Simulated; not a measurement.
Rn13+, 73 electrons, occupied as [Xe] 4f14 5d5. Calculated with a radial shooting solver on a logarithmic mesh with Libxc functionals: scalar-relativistic Kohn-Sham, PBE, spin-unpolarised, spherical densities, point nucleus.

Normalised radial functions P(r) = r R(r), r in bohr:

r               4s       4d      4f
0.0006734   0.1821   0.0000  0.0000
0.0008982   0.2225   0.0000  0.0000
0.001198    0.2696   0.0001  0.0000
0.001585    0.3216   0.0001  0.0000
0.002114    0.3798   0.0003  0.0000
0.00282     0.4390   0.0006  0.0000
0.003761    0.4924   0.0014  0.0000
0.005016    0.5283   0.0029  0.0000
0.006637    0.5300   0.0061  0.0001
0.008852    0.4753   0.0130  0.0002
0.01181     0.3382   0.0271  0.0004
0.01575     0.1015   0.0552  0.0013
0.021      -0.2247   0.1089  0.0035
0.02779    -0.5652   0.2021  0.0090
0.03706    -0.8003   0.3595  0.0233
0.04943    -0.7242   0.5881  0.0573
0.06593    -0.2061   0.8557  0.1318
0.08794     0.6085   1.0491  0.2794
0.1164      1.1669   0.9744  0.5259
0.1552      0.8545   0.4411  0.8913
0.207      -0.4089  -0.5078  1.3005
0.2761     -1.6927  -1.4384  1.5930
0.3682     -1.9445  -1.7846  1.5949
0.4911     -1.2301  -1.4058  1.2727
0.6498     -0.4647  -0.7461  0.7980
0.8667     -0.0930  -0.2463  0.3638
1.156      -0.0088  -0.0462  0.1114
1.542      -0.0003  -0.0042  0.0202
2.056      0.0000  -0.0001  0.0018
2.721      0.0000  0.0000  0.0001
3.629      0.0000  0.0000  0.0000
4.84       0.0000  0.0000  0.0000

4s: eigenvalue -1282.5 eV, 3 radial nodes at r = 0.0173, 0.0713, 0.191 bohr, <r> = 0.356 bohr, 90 % of the charge inside 0.510 bohr. 4d: eigenvalue -750.80 eV, 1 radial node at r = 0.179 bohr, <r> = 0.397 bohr, 90 % of the charge inside 0.589 bohr. 4f: eigenvalue -447.75 eV, 0 radial nodes, <r> = 0.403 bohr, 90 % of the charge inside 0.631 bohr.

Run time: the calculation behind this needed 0.22 s (wall time) on one thread (processor not recorded).
